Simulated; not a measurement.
`[SiH3][GeH2][GeH2][GeH3]` + `BCO` → `B[CH2][GeH2][SiH3]` + `[OH][GeH2][GeH3]`  (redistribution)

Calculated with an electronic-structure code (gas phase, PBE0-D4/def2-TZVP geometries, no zero-point term in ΔE). CBS: MP2 limit from def2 TZ/QZ plus the TZ coupled-cluster correction, frozen cores. DFT in def2-TZVPP. B3LYP here is the variant with VWN-RPA as its local correlation; programs differ in this. For Ge outer-core shells are correlated without core-valence functions, which leaves a few kJ/mol of doubt a bond. Scalar relativity is left out up to krypton. One conformer a species, not always the lowest. Close contacts that the SMILES don't draw, and that count in the energies: O···B 1.68 Å in `BCO`.

`[SiH3][GeH2][GeH2][GeH3]`:

Cartesian coordinates in Å:
```
Si 1.535 -1.425 -1.213
Ge 0.744 -1.119 1.009
Ge -1.351 0.105 0.972
Ge -1.076 2.166 -0.271
H 2.805 -2.198 -1.235
H 0.514 -2.152 -2.012
H 1.769 -0.095 -1.838
H 1.773 -0.311 1.822
H 0.553 -2.479 1.707
H -1.818 0.414 2.407
H -2.433 -0.758 0.296
H 0.078 2.988 0.327
H -0.737 1.846 -1.736
H -2.358 3.016 -0.236
```

`BCO`:

Z-matrix (Å, degrees):
```
B
O 1 1.676
C 1 1.551 2 55.2
H 1 1.199 2 109.7 3 -111.5
H 1 1.194 2 109.5 3 113.5
H 2 0.963 1 108.4 3 101.3
H 3 1.085 1 122.4 2 96.4
H 3 1.086 1 122.7 2 -100.9
```

`B[CH2][GeH2][SiH3]`:

Z-matrix (Å, degrees):
```
Ge
C 1 2.022
B 1 2.585 2 35.9
Si 1 2.391 2 115.2 3 -25.3
H 1 1.537 2 107.8 3 98.1
H 1 1.539 2 106.1 3 -144.8
H 2 1.089 1 105.4 3 120.7
H 2 1.089 1 104.3 3 -121.0
H 3 1.200 1 108.3 2 -114.7
H 3 1.200 1 104.3 2 118.0
H 4 1.488 1 107.7 2 180.0
H 4 1.484 1 111.7 2 60.4
H 4 1.485 1 110.0 2 -61.6
```

`[OH][GeH2][GeH3]`:

```xyz
9

O     1.683   -1.315   -0.294
Ge   -0.083   -1.033   -0.219
Ge   -0.535    1.255    0.464
H     2.108   -0.793   -0.977
H    -0.706   -1.331   -1.601
H    -0.572   -2.061    0.811
H    -2.049    1.530    0.454
H     0.143    2.231   -0.514
H     0.011    1.516    1.875
```

| level | ΔE (kJ/mol) |
| --- | --- |
| B3LYP | -74.3 |
| MP2/def2-QZVPP | -83.3 |

Problem. What does CCSD(T)/CBS give? (Best estimate.)

Solution. The program gave: -78.0 kJ/mol. The listed levels differ from it by 3.7, -5.3 kJ/mol.

Largest T1 diagnostic among the species: 0.012.

In def2-TZVPP, CCSD(T) changes the Hartree–Fock value by +20.3 kJ/mol (the triples alone add +2.2 kJ/mol) and MP2 changes it by +15.1 kJ/mol. From PBE to PBE0 (25 % exact exchange), in def2-TZVPP and without D4, ΔE moves by −4.5 kJ/mol.

CCSD(T)/CBS has its own doubt, a few kJ/mol and more with outer-core shells, so smaller differences from it don't rank the levels.

Wall times of runs on species here (8 to 14 atoms): PBE0-D4/def2-TZVPP single point (4 runs), 1.6 to 8 s each on 2 to 4 threads, plus one NVIDIA H100 GPU for one of the runs; MP2/def2-QZVPP single point (4 runs), 10 to 39 s each on 2 to 4 threads, plus one NVIDIA H100 GPU for one of the runs; PBE0-D4/def2-TZVP relaxation (4 runs), 16 to 53 s each on 2 to 4 threads, plus one NVIDIA H100 GPU for one of the runs; CCSD(T)/def2-TZVPP single point (4 runs), 20 s to 4.8 min each on 2 to 4 threads, plus one NVIDIA H100 GPU for one of the runs; PBE0-D4/def2-TZVP vibrational analysis (3 runs), 49 s to 2.6 min each on 2 to 4 threads, plus one NVIDIA H100 GPU for one of the runs. They ran on Arm Neoverse V1 or Arm Neoverse V2 (where recorded). Some hosts and some GPUs were shared with other jobs. The program was a development build.
